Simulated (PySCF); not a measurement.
# Electron correlation in Fm⁸⁶⁺ (fermium, charge +86)

[Ne] 3s2 3p2, high-spin 3P determinant. All numbers are calculated (PySCF 2.14, the non-relativistic Hamiltonian (point nucleus), in an uncontracted even-tempered set (16 s from 33 bohr⁻², ratio 2.5; 10 p from 43 bohr⁻², ratio 2.5; 4 d from 160 bohr⁻², ratio 2.7; 4 f from 240 bohr⁻², ratio 2.7)). Frozen: 1s2; 12 electrons correlated; the 17 highest virtual orbitals of each spin left out.

| level | correlation energy (mhartree) |
| --- | --- |
| CCSD | -596.48 |
| (T) | -1.15 |
| CCSD(T) | -597.63 |

Diagnostics: T1 = 0.00053, D1 = 0.0023, largest double amplitude 0.081.

**Question.** Is a single reference adequate?

**Answer.** Mostly. T1 lies below 0.03, but a double amplitude of this size points to a near-degeneracy that CCSD handles and MP2 describes poorly.

At this charge a non-relativistic calculation is a model, useful for the Z dependence of the correlation energy.

Spin-orbit coupling is strong in this species, so the high-spin LS determinant is a model state.
